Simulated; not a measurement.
The numbers below are computed, except where a source is named.
All-electron atom: Cm I in [Rn] 5f(up 7, down 0) 6d(up 0.5, down 0.5) 7s2 (fractional occupations, a model configuration).

Code: a radial shooting solver on a logarithmic mesh with Libxc functionals. Model: non-relativistic Kohn-Sham, r2SCAN, spin-polarised, spherical densities, point nucleus; meta-GGA in the generalised Kohn-Sham scheme; relativity is left out, which matters for an element this heavy.

Energy parts (eV):
total: -772742.77
kinetic: 772594.05
electron-nucleus: -1832961.51
Hartree: 300347.23
exchange-correlation: -12722.55

Orbitals (lengths in bohr, moments of r in powers of bohr; <r^-3> diverges for s and p1/2):
orbital	occ.	eigenvalue (eV)	<r^-3>	<1/r>	<r^2>	<r>
1s up	1	-109852.8	-	95.43	0.0003313	0.01575
1s down	1	-109852.8	-	95.43	0.0003313	0.01575
2s up	1	-19253.83	-	22.68	0.005070	0.06580
2s down	1	-19253.80	-	22.68	0.005070	0.06580
2p up	3	-18648.59	32130	22.72	0.003720	0.05547
2p down	3	-18648.57	32130	22.72	0.003720	0.05547
3s up	1	-4933.572	-	8.975	0.03033	0.1632
3s down	1	-4931.759	-	8.976	0.03033	0.1632
3p up	3	-4635.460	7355	8.934	0.02763	0.1547
3p down	3	-4633.830	7357	8.935	0.02762	0.1546
3d up	5	-4079.137	1342	8.882	0.02083	0.1338
3d down	5	-4078.005	1342	8.883	0.02083	0.1338
4s up	1	-1280.750	-	4.107	0.1339	0.3451
4s down	1	-1280.514	-	4.106	0.1339	0.3451
4p up	3	-1140.316	1944	4.028	0.1339	0.3439
4p down	3	-1139.990	1943	4.027	0.1339	0.3439
4d up	5	-878.4647	327.4	3.878	0.1317	0.3388
4d down	5	-877.8947	327.1	3.877	0.1316	0.3388
4f up	7	-515.4671	86.15	3.654	0.1209	0.3226
4f down	7	-514.2612	86.09	3.653	0.1208	0.3225
5s up	1	-286.2598	-	1.916	0.5577	0.7072
5s down	1	-280.7843	-	1.928	0.5531	0.7041
5p up	3	-230.2696	470.6	1.828	0.6040	0.7344
5p down	3	-224.4807	478.3	1.840	0.5988	0.7311
5d up	5	-131.5845	67.28	1.633	0.7379	0.8072
5d down	5	-125.2579	68.46	1.644	0.7335	0.8040
5f up	7	-17.4607	10.01	1.188	1.455	1.103
5f down	0	-11.3779	9.653	1.160	1.615	1.149
6s up	1	-42.2822	-	0.8235	2.743	1.568
6s down	1	-38.9207	-	0.7929	2.913	1.615
6p up	3	-26.2270	76.57	0.7316	3.459	1.754
6p down	3	-23.7403	67.49	0.7002	3.714	1.817
6d up	0.5	-4.0384	5.159	0.4758	8.969	2.739
6d down	0.5	-3.1608	4.122	0.4383	10.73	2.979
7s up	1	-3.7908	-	0.2736	22.50	4.477
7s down	1	-3.4949	-	0.2592	25.03	4.720

The highest occupied level is 6d down at -3.161 eV. The configuration is held as typed, so some empty levels lie below it. Summed over all electrons, <r^2> = 111.4 bohr^2, which gives a Langevin (diamagnetic) susceptibility term of -88.2 x 10^-6 cm^3/mol. The electron density at the nucleus is 6.395e+05 e/bohr^3. Spin moment in Bohr magnetons: 7.

The calculation behind this needed 0.26 s (wall time) on one thread (processor not recorded).
